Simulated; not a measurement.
A nudged elastic band was laid between two geometries of C₃H₁₂NPSi (18 atoms, charge 0, multiplicity 1).

These are results of an electronic-structure code, UKS PBE/STO-3G, not measurements.

* movable images: 1
* climbing image: yes
* spring: 5.0 eV/Å²
* optimiser: quadratic models (default)
* start path: through a guess of the saddle point
* force threshold: 0.05 eV/Å
* iteration limit: 60
* end points: relaxed

First end point:

```xyz
18
Properties=species:S:1:pos:R:3
C 0.759 -0.604 1.659
C 0.689 0.081 0.258
C 1.773 -0.511 -0.697
Si -1.041 -0.068 -0.539
N -0.859 0.551 -2.229
P -2.668 0.916 0.665
H 0.022 -0.169 2.361
H 0.557 -1.690 1.579
H 1.766 -0.482 2.104
H 0.918 1.159 0.402
H 1.697 -0.054 -1.702
H 1.643 -1.604 -0.809
H 2.791 -0.328 -0.300
H -1.382 -1.480 -0.683
H -0.774 1.612 -2.171
H -1.810 0.444 -2.699
H -1.836 2.017 1.011
H -2.282 0.221 1.843
```

Last end point:

```xyz
18
Properties=species:S:1:pos:R:3
C 0.933 -0.461 1.743
C 0.617 -0.114 0.253
C 1.697 -0.788 -0.656
Si -1.201 -0.716 -0.220
N -1.122 0.428 -1.910
P -2.221 1.192 0.575
H 0.231 0.049 2.431
H 0.847 -1.551 1.921
H 1.961 -0.158 2.026
H 0.744 0.987 0.144
H 1.553 -0.539 -1.727
H 1.653 -1.891 -0.567
H 2.723 -0.471 -0.381
H -0.166 0.687 -2.289
H -1.586 1.320 -1.509
H -1.693 0.104 -2.741
H -1.610 1.314 1.845
H -3.399 0.621 1.114
```

Q: What changes between the two ends?

A: Bonds broken: Si4–H14. Bonds formed: N5–H14.

Q: Give the energies along the band, and the barrier.

A: The forces met the threshold. The highest image is number 1 of 0 to 2, 3.14 eV above the first end and 1.26 eV above the last; the last end lies 1.88 eV above the first. Neighbouring images differ by up to 3.1 eV, so the band resolves the path poorly. The order of the stationary point at the top wasn't checked. So few images can step over the top or miss a turn of the path. The orbitals stay closed-shell, which can raise the energy where a bond breaks towards radicals; this wasn't checked here. Limits of this set-up: minimal basis.

```json
{"image": "0", "path coordinate (Å)": "0.00", "energy (eV)": "0.00", "Si4–H14 (Å)": "1.46", "N5–H14 (Å)": "2.61"}
{"image": "1", "path coordinate (Å)": "2.55", "energy (eV)": "3.14", "Si4–H14 (Å)": "1.62", "N5–H14 (Å)": "1.37"}
{"image": "2", "path coordinate (Å)": "5.47", "energy (eV)": "1.88", "Si4–H14 (Å)": "2.71", "N5–H14 (Å)": "1.06"}
```

Q: What is the geometry of the highest image?

A: 
```xyz
18
Properties=species:S:1:pos:R:3
C 0.908 -0.345 1.722
C 0.656 0.078 0.240
C 1.728 -0.594 -0.677
Si -1.146 -0.343 -0.337
N -1.095 0.466 -2.086
P -2.515 1.044 0.825
H 0.191 0.147 2.408
H 0.801 -1.440 1.845
H 1.930 -0.068 2.046
H 0.808 1.179 0.177
H 1.614 -0.284 -1.733
H 1.648 -1.697 -0.637
H 2.753 -0.320 -0.355
H -1.242 -0.879 -1.862
H -0.267 0.983 -2.497
H -1.984 0.916 -2.434
H -1.633 1.189 1.930
H -3.193 -0.022 1.476
```

Run time: 3.7 min on 1 thread of Arm Neoverse V2, with other jobs on the host, peak memory 0.14 GiB.
